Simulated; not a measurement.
C₂₄H₄₈O₁₈Sn₆⁺ (started as a model of: [RSn(O)(O2CR')]6, R = Et, R' = Me). Total charge 1; doublet. Geometry PBE-D4/def2-SVP, that of the neutral singlet.

Cartesian coordinates in Å:
```
Sn 1.384 2.132 -0.284
O -0.058 1.386 -1.677
Sn -2.019 0.586 -1.403
O -2.086 -0.149 0.599
Sn -0.960 0.354 2.352
O 0.845 1.206 1.571
O 2.086 0.148 -0.599
Sn 0.960 -0.354 -2.352
O -0.845 -1.206 -1.571
Sn -1.384 -2.132 0.284
O 0.058 -1.386 1.678
Sn 2.019 -0.586 1.403
C 0.763 4.202 -0.113
C -0.250 4.521 0.975
O 2.588 2.755 -2.050
O 2.300 1.020 -3.488
C 2.761 2.158 -3.159
C 3.572 2.893 -4.208
O 3.335 2.586 0.691
O 3.843 0.631 1.733
C 4.086 1.831 1.385
C 5.388 2.426 1.881
C -3.106 2.455 -1.205
C -4.380 2.530 -2.040
O -2.180 0.615 -3.619
O -0.154 -0.181 -4.274
C -1.335 0.235 -4.492
C -1.801 0.249 -5.934
O -3.843 -0.631 -1.733
O -3.335 -2.586 -0.691
C -4.086 -1.831 -1.385
C -5.389 -2.426 -1.881
C -2.107 2.037 3.096
C -3.613 1.853 2.949
O -2.300 -1.020 3.489
O -2.588 -2.755 2.050
C -2.761 -2.158 3.160
C -3.573 -2.893 4.209
O 0.154 0.181 4.274
O 2.180 -0.615 3.619
C 1.335 -0.236 4.492
C 1.801 -0.249 5.934
C 2.107 -2.037 -3.096
C 3.613 -1.853 -2.948
C -0.763 -4.202 0.113
C 0.251 -4.521 -0.975
C 3.105 -2.455 1.205
C 4.380 -2.530 2.039
H 1.726 4.729 0.036
H 0.393 4.450 -1.128
H -0.451 5.613 1.025
H -1.225 4.026 0.791
H 0.103 4.206 1.978
H 4.277 3.599 -3.734
H 4.104 2.177 -4.861
H 2.873 3.475 -4.844
H 5.234 2.793 2.917
H 6.176 1.651 1.916
H 5.696 3.278 1.249
H -3.305 2.562 -0.119
H -2.362 3.224 -1.496
H -4.878 3.516 -1.919
H -4.163 2.388 -3.117
H -5.104 1.744 -1.749
H -0.940 0.305 -6.623
H -2.349 -0.695 -6.133
H -2.504 1.085 -6.105
H -5.238 -2.782 -2.921
H -5.692 -3.284 -1.255
H -6.179 -1.653 -1.905
H -1.786 2.115 4.154
H -1.728 2.927 2.560
H -4.159 2.745 3.325
H -3.912 1.696 1.892
H -3.968 0.973 3.520
H -4.276 -3.600 3.734
H -2.873 -3.474 4.845
H -4.105 -2.177 4.861
H 0.940 -0.308 6.623
H 2.506 -1.083 6.105
H 2.345 0.697 6.133
H 1.727 -2.927 -2.561
H 1.787 -2.113 -4.155
H 4.159 -2.745 -3.325
H 3.969 -0.972 -3.519
H 3.911 -1.698 -1.891
H -0.393 -4.450 1.128
H -1.725 -4.729 -0.036
H 0.453 -5.613 -1.024
H -0.102 -4.207 -1.977
H 1.225 -4.025 -0.791
H 2.362 -3.224 1.498
H 3.303 -2.563 0.118
H 4.877 -3.516 1.918
H 5.105 -1.745 1.745
H 4.164 -2.386 3.116
```

In the def2 sets Sn takes a core potential; there is no spin–orbit coupling. Single mean-field runs in def2-SVP are fitted with def2-universal-jkfit. At PBE-D4/def2-SVP, B97M-V/def2-SVP an occupied level lies above an empty one. At PBE-D4/def2-SVP, B97M-V/def2-SVP the gap within one spin of the charge 1 doublet nearly closes, so an electron or hole may be smeared out by delocalisation error.

Question: Estimate the α-spin orbital energies around the gap (eV) with PBE-D4/def2-SVP, B97M-V/def2-SVP, PBE0-D4/def2-SVP.

Answer: 
| orbital | PBE-D4/def2-SVP | B97M-V/def2-SVP | PBE0-D4/def2-SVP |
| --- | --- | --- | --- |
| HOMO−5 | -9.00 | -9.65 | -10.67 |
| HOMO−4 | -8.97 | -9.56 | -10.59 |
| HOMO−3 | -8.92 | -9.46 | -10.45 |
| HOMO−2 | -8.75 | -9.20 | -10.16 |
| HOMO−1 | -8.65 | -9.12 | -9.99 |
| HOMO | -8.60 | -9.04 | -9.86 |
| LUMO | -4.88 | -4.87 | -4.18 |
| LUMO+1 | -4.04 | -3.84 | -3.15 |
| LUMO+2 | -3.95 | -3.77 | -3.12 |
| LUMO+3 | -3.83 | -3.65 | -2.90 |
| LUMO+4 | -3.60 | -3.34 | -2.66 |
| LUMO+5 | -3.53 | -3.33 | -2.54 |
| β HOMO | -8.53 | -8.96 | -9.76 |
| β LUMO | -8.62 | -9.03 | -9.00 |

Wall time of the runs with 96 atoms in the input: PBE-D4/def2-SVP single point, 11 s; B97M-V/def2-SVP single point, 17 s; PBE0-D4/def2-SVP single point, 27 s. They ran on one NVIDIA H100 GPU, with 11 threads of AMD EPYC 7R13. Launch command: `dft run in.yaml --threads 11 --pin off --events-out ev --progress --plain --max-ram 110592MiB --backend cuda --devices 0, --max-vram 75GiB`. This isn't a like-for-like benchmark. The hosts were shared, so the times are rough. The program was a development build.
